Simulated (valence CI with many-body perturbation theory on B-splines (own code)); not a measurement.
**Sg LXXIII: what each term of the Hamiltonian does**

Calculated by configuration interaction combined with many-body perturbation theory (CI+MBPT): six valence electrons over a frozen Dirac-Fock core [Ar] 3d10, radial functions for each j: 9 s, 9 p, 8 d, 6 f, 3 g, 1 h, with the one-electron correlation potential Σ1 (screened to all orders), the two-electron term Σ2, the three-electron term Σ3, Breit, model QED; selected single and double excitations, second order for the rest, scaled by the run's own slope (own B-spline code, finite nucleus).

The last digits are not significant, and no measured levels were compared; by estimate large intervals hold to a few tenths of a per cent, small ones and those within an open d or f shell to about a per cent. Among the levels kept, up to 700 cm⁻¹ of a level comes from second order outside the variational space, and about a tenth of that is noise between levels of different J, which matters for small intervals.

Each rung adds one term. CI alone is the Dirac-Coulomb CI over the frozen core; QED comes last and gives the full result, which names the levels. Energies are above (4s^2 4p1/2^2 4p3/2^2) J=2 on the same rung, in eV.

Levels are named by their leading jj configuration (3d3/2^4 stands for four electrons in 3d with j = 3/2), which in mixed levels can hold well under half, so a name can repeat and another be missing.

| Level | CI alone | Σ1 | Σ2 | Σ3 | Breit | QED | Full |
| --- | --- | --- | --- | --- | --- | --- | --- |
| (4s^2 4p1/2^2 4p3/2^2) J=0 | 14.82 | +0.001 | -0.149 | -0.052 | +0.226 | +0.001 | 14.85 |
| (4s^2 4p1/2^2 4p3/2 4d3/2) J=2 | 276.91 | -0.439 | -0.391 | +0.044 | -0.277 | -1.489 | 274.36 |
| (4s^2 4p1/2^2 4p3/2 4d3/2) J=0 | 281.79 | -0.437 | -0.395 | +0.045 | -0.007 | -1.498 | 279.50 |
| (4s^2 4p1/2^2 4p3/2 4d3/2) J=1 | 283.76 | -0.438 | -0.509 | +0.030 | -0.249 | -1.502 | 281.09 |
| (4s^2 4p1/2^2 4p3/2 4d3/2) J=3 | 284.20 | -0.437 | -0.399 | +0.016 | -0.491 | -1.498 | 281.39 |
| (4s^2 4p1/2^2 4p3/2 4d5/2) J=4 | 409.11 | -0.173 | -0.432 | +0.053 | -2.472 | -1.215 | 404.87 |
| (4s^2 4p1/2^2 4p3/2 4d5/2) J=2 | 417.57 | -0.172 | -0.798 | +0.031 | -2.326 | -1.224 | 413.09 |
| (4s^2 4p1/2^2 4p3/2 4d5/2) J=3 | 434.52 | -0.173 | -1.352 | -0.051 | -2.432 | -1.232 | 429.28 |
| (4s^2 4p1/2^2 4p3/2 4d5/2) J=1 | 440.85 | -0.171 | -1.148 | -0.084 | -2.129 | -1.230 | 436.09 |
| (4s^2 4p1/2^2 4d3/2^2) J=2 | 559.42 | -0.876 | -0.797 | +0.074 | -0.590 | -2.997 | 554.23 |
| (4s^2 4p1/2^2 4d3/2^2) J=0 | 575.21 | -0.873 | -0.951 | +0.020 | -0.257 | -2.995 | 570.15 |
| (4s^2 4p1/2 4p3/2^3) J=1 | 682.22 | +0.746 | +0.752 | +0.018 | -7.122 | +0.080 | 676.69 |
| (4s^2 4p1/2 4p3/2^3) J=2 | 688.14 | +0.706 | +0.648 | +0.001 | -7.151 | +0.016 | 682.36 |
| (4s^2 4p1/2^2 4d3/2 4d5/2) J=3 | 696.94 | -0.579 | -1.094 | +0.056 | -2.747 | -2.622 | 689.95 |
| (4s^2 4p1/2^2 4d3/2 4d5/2) J=4 | 699.89 | -0.529 | -0.893 | +0.044 | -3.031 | -2.456 | 693.02 |
| (4s^2 4p1/2^2 4d3/2 4d5/2) J=2 | 704.34 | -0.572 | -1.260 | +0.036 | -2.720 | -2.634 | 697.20 |
| (4s^2 4p1/2^2 4d3/2 4d5/2) J=1 | 709.02 | -0.608 | -1.460 | +0.033 | -2.348 | -2.730 | 701.91 |
| (4s^2 4p1/2^2 4p3/2 4f5/2) J=3 | 724.12 | -0.313 | -1.168 | -0.347 | -3.254 | -1.662 | 717.37 |
| (4s^2 4p1/2^2 4p3/2 4f5/2) J=2 | 730.45 | -0.271 | -1.137 | -0.402 | -3.320 | -1.575 | 723.75 |

The middle columns are the shifts that each term adds.

**Question.** How does the ionisation energy move along the ladder, and which term matters most?

**Answer.** CI alone 5597.6, + Σ1 5599.3, + Σ2 5600.2, + Σ3 5599.5, + Breit 5593.9, + QED 5592.7 eV. The largest step is Breit, -5.6 eV. NIST lists 5590 ± 70 eV (theoretical).

Cost: the calculation behind this took 17 min (wall time) on one thread of Intel Xeon at 2.3 GHz. The host was shared with other jobs.
